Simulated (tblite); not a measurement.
Question: Write Cartesian coordinates for `CC#CC[C@H](F)[SiH2]SCC` as optimised with GFN2-xTB.

Answer: 
```xyz
23
C7H13FSSi angstrom
C     -2.9150    1.2189   -1.3495
C     -2.5536    0.1505   -0.4446
C     -2.2534   -0.7350    0.3055
C     -1.8527   -1.8169    1.1829
C     -0.4238   -2.2519    0.8611
F     -0.0446   -3.2223    1.7838
Si     0.8465   -0.8241    0.9615
S      1.0932   -0.0527   -1.0139
C      1.9105    1.5456   -0.6526
C      3.3327    1.3778   -0.1596
H     -2.7430    2.1863   -0.8780
H     -2.3077    1.1517   -2.2518
H     -3.9675    1.1405   -1.6212
H     -2.5372   -2.6636    1.0679
H     -1.8936   -1.4854    2.2252
H     -0.3955   -2.7501   -0.1147
H      0.3536    0.2544    1.8158
H      2.0992   -1.3729    1.4770
H      1.8904    2.0862   -1.5975
H      1.2944    2.0720    0.0746
H      3.8005    2.3537   -0.0431
H      3.3500    0.8673    0.8006
H      3.9118    0.7971   -0.8734
```

Orientation and origin are arbitrary. Atoms count from 1 in this order. Of the pairs four or more bonds apart, Si7···H22 is among the closest relative to their van der Waals radii: 3.03 Å, 92 % of the sum of Bondi's values. Si7 (SiH2 silicon) is tetrahedral (angles from 107.3° to 111.3°). The C–C distances run from 1.199 Å (C2≡C3, drawn triple) to 1.528 Å (C4–C5, drawn single), a spread of 0.329 Å.

Bonds between heavy atoms (Å): C1–C2 1.446, C2≡C3 1.199, C3–C4 1.449, C4–C5 1.528, C5–F6 1.392, C5–Si7 1.914, Si7–S8 2.135, S8–C9 1.831, C9–C10 1.515.

Computed geometry: GFN2-xTB, gas phase.

Point group: C1 (no symmetry element, even within 0.4 Å). Its GFN2-xTB frequencies are all real (lowest 19 cm⁻¹). The numbers are those of one conformer (C3–C4–C5–F6 176°, C4–C5–Si7–S8 -95°, C5–Si7–S8–C9 164°, Si7–S8–C9–C10 70°). 3 starts were optimised and ended at 0.00, 2.53 and 2.68 kcal/mol (GFN2-xTB); the lowest of these is shown.

The run took 2.6 s wall on Intel Xeon 6975P-C, one thread, shared host with 192 logical CPUs at a one-minute load of 109. These figures are those of the optimisation.
